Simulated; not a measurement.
Values are calculated unless marked as measured or tabulated.
Tm+, configuration [Xe] 4f13 6s1. Level of theory: Dirac Kohn-Sham, LDA (Slater exchange, Perdew-Wang correlation), spin-unpolarised, spherical densities, point nucleus; open shells fill j = l - 1/2 first (a radial shooting solver on a logarithmic mesh with Libxc functionals).

Unscreened Slater integrals over Kohn-Sham orbitals (cm^-1). Large and small components are both included.

F0(6s1/2,6s1/2): 55841
F0(6s1/2,4f7/2): 72704
G3(6s1/2,4f7/2): 2791.9
F0(6s1/2,4f5/2): 72818
G3(6s1/2,4f5/2): 2650.5
F0(6s1/2,5p3/2): 69321
G1(6s1/2,5p3/2): 6082.3
F0(4f7/2,4f7/2): 256740
F2(4f7/2,4f7/2): 117880
F4(4f7/2,4f7/2): 73222
F6(4f7/2,4f7/2): 52479
F0(4f7/2,4f5/2): 259730
F2(4f7/2,4f5/2): 119490
F4(4f7/2,4f5/2): 74258
G2(4f7/2,4f5/2): 119150
G4(4f7/2,4f5/2): 74062
G6(4f7/2,4f5/2): 53094
F0(4f7/2,5p3/2): 157870
F2(4f7/2,5p3/2): 52407
G2(4f7/2,5p3/2): 28325
G4(4f7/2,5p3/2): 21366
F0(4f5/2,4f5/2): 262790
F2(4f5/2,4f5/2): 121150
F4(4f5/2,4f5/2): 75341
F0(4f5/2,5p3/2): 158680
F2(4f5/2,5p3/2): 51919
G2(4f5/2,5p3/2): 27414
G4(4f5/2,5p3/2): 20798
F0(5p3/2,5p3/2): 131290
F2(5p3/2,5p3/2): 70079

Timing: the calculation behind this took 0.1 s of wall time on one thread (processor not recorded).
